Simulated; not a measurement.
`F[SiH2]CC[SiH3]` + `[OH][Ga]([F])[F]` → `[F][Ga]([F])[O][SiH3]` + `CC[SiH2]F`  (ligand exchange at the Si–C bond)

Program: an electronic-structure code. Geometries: PBE0-D4/def2-TZVP. ΔE: electronic, gas phase. CCSD(T)/CBS adds triple-zeta CCSD(T) − MP2 to the extrapolated MP2 energy (def2 sets, frozen cores). This one scheme is used for every species. Functionals use def2-TZVPP. B3LYP here is the variant with VWN-RPA as its local correlation; programs differ in this. HSE06 is defined as in plane-wave codes. For Ga outer-core shells are correlated without core-valence functions, which leaves a few kJ/mol of doubt a bond. Scalar relativity is left out up to krypton. One conformer a species, not always the lowest.

```
             level  ΔE (kJ/mol)  difference from CCSD(T)/CBS
       LDA (SPW92)        -89.3                         19.9
            PBE-D4        -91.5                         17.7
         revPBE-D4        -88.9                         20.3
         r2SCAN-D4       -106.8                          2.4
            B97M-V       -110.7                         -1.5
           PBE0-D4        -99.1                         10.1
          B3LYP-D4       -109.6                         -0.4
        r2SCANh-D4       -108.2                          1.0
        r2SCAN0-D4       -110.0                         -0.8
          HSE06-D4        -99.2                         10.0
      CAM-B3LYP-D4       -114.1                         -4.9
           ωB97X-V       -108.0                          1.2
           ωB97M-V       -106.3                          2.9
            B2PLYP       -115.7                         -6.5
          PBE-QIDH       -109.3                         -0.1
              BLYP       -111.1                         -1.9
            r2SCAN       -108.0                          1.2
              PBE0       -102.5                          6.7
             B3LYP       -115.6                         -6.4
           r2SCANh       -109.4                         -0.2
           r2SCAN0       -111.4                         -2.2
             HSE06       -102.4                          6.8
             BHLYP       -124.7                        -15.5
         CAM-B3LYP       -117.6                         -8.4
           LC-ωPBE       -106.2                          3.0
RPA@PBE/def2-TZVPP       -110.0                         -0.8
       HF/def2-SVP       -133.1                        -23.9
      MP2/def2-SVP       -109.8                         -0.6
     CCSD/def2-SVP       -111.6                         -2.4
  CCSD(T)/def2-SVP       -108.6                          0.6
     HF/def2-TZVPP       -140.0                        -30.8
    MP2/def2-TZVPP       -111.7                         -2.5
SCS-MP2/def2-TZVPP       -117.4                         -8.2
   CCSD/def2-TZVPP       -114.7                         -5.5
CCSD(T)/def2-TZVPP       -110.6                         -1.4
    MP2/def2-QZVPP       -111.5                         -2.3
SCS-MP2/def2-QZVPP       -117.2                         -8.0
      HF/CBS(def2)       -142.1                        -32.9
     MP2/CBS(def2)       -110.2                         -1.0
    CCSD/CBS(def2)       -113.3                         -4.1
       CCSD(T)/CBS       -109.2                            0
```

Largest T1 diagnostic among the species: 0.015.

In def2-TZVPP, CCSD(T) changes the Hartree–Fock value by +29.4 kJ/mol (the triples alone add +4.1 kJ/mol) and MP2 changes it by +28.4 kJ/mol. The D4 term adds +5.9 kJ/mol with B3LYP and +3.4 kJ/mol with PBE0; it sums over pairs of atoms, weighted by their polarisabilities, and B3LYP, whose exchange is more repulsive, gets the larger term.

CCSD(T)/CBS has its own doubt, a few kJ/mol and more with outer-core shells, so smaller differences from it don't rank the levels.

Wall times of runs on species here (5 to 14 atoms): revPBE-D4/def2-TZVPP single point (4 runs), 0.9 to 2.1 s each on 2 to 4 threads; PBE0-D4/def2-TZVPP single point (4 runs), 1.1 to 3 s each on 2 to 4 threads; CCSD(T)/def2-SVP single point (4 runs), 1.8 to 6 s each on 2 to 4 threads; wB97X-V/def2-TZVPP single point (4 runs), 3.1 to 7.5 s each on 2 to 4 threads; PBE0-D4/def2-TZVP relaxation (4 runs), 11 to 26 s each on 2 to 4 threads, plus one NVIDIA H100 GPU for one of the runs; PBE0-D4/def2-TZVP vibrational analysis (4 runs), 33 s to 1.7 min each on 2 to 4 threads, plus one NVIDIA H100 GPU for one of the runs. They ran on various AMD EPYC and Arm Neoverse processors. The hosts and some GPUs were shared, so the times are rough. The program was a development build.
